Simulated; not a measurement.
`N=CF` + `BO` → `N=CBO` + H–F  (formal exchange of groups at a C–F bond)

Program: an electronic-structure code. Geometries: PBE0-D4/def2-TZVP. ΔE: electronic, gas phase. CBS: MP2 limit from def2 TZ/QZ plus the TZ coupled-cluster correction, frozen cores. This one scheme is used for every species. Functionals use def2-TZVPP. Each species was taken in one conformer, which may not be the lowest.

CCSD(T)/CBS gives -58.7 kJ/mol.

Q: Another level gave -35.3 kJ/mol. Which?
A. MP2/def2-TZVPP
B. RPA@PBE/def2-TZVPP
C. r2SCAN0/def2-TZVPP
D. CAM-B3LYP/def2-TZVPP

A: D. CAM-B3LYP -35.3, MP2/def2-TZVPP -56.7, r2SCAN0 -41.3, RPA@PBE/def2-TZVPP -48.3 kJ/mol.

Q: What do rigid-rotor, harmonic-oscillator terms from PBE0-D4/def2-TZVP frequencies (298.15 K, 1 bar) make of the CCSD(T)/CBS value? (An estimate is asked.)

A: Computed: ΔZPE = +1.3 kJ/mol, ΔH = -55.7 kJ/mol, ΔS = -23 J/(mol·K), ΔG = -48.8 kJ/mol.

Largest T1 diagnostic among the species: 0.014.

From BLYP to BHLYP (50 % exact exchange), in def2-TZVPP and without D4, ΔE moves by −6.7 kJ/mol. In def2-TZVPP, CCSD(T) changes the Hartree–Fock value by −24.5 kJ/mol (the triples alone add −2.0 kJ/mol) and MP2 changes it by −28.3 kJ/mol. Leaving LDA and LC-ωPBE aside and taking each functional with its dispersion term where it has one, the values, not all of them listed here, spread over 11.5 kJ/mol, from PBE-QIDH to B97M-V. LDA lies −5.3 kJ/mol from PBE without D4.

CCSD(T)/CBS has its own doubt, a few kJ/mol and more with outer-core shells, so smaller differences from it don't rank the levels.

Wall times of runs on species here (2 to 8 atoms): PBE0-D4/def2-TZVPP single point (4 runs), 0.15 to 2.2 s each; B97M-V/def2-TZVPP single point (4 runs), 0.45 to 7.5 s each; CCSD(T)/def2-TZVPP single point (4 runs), 0.25 to 44 s each; PBE0-D4/def2-TZVP vibrational analysis (4 runs), 1.2 to 78 s each. They ran on 2 threads of Arm Neoverse V1 or Arm Neoverse V2 (where recorded). Some hosts were shared with other jobs. The program was a development build.
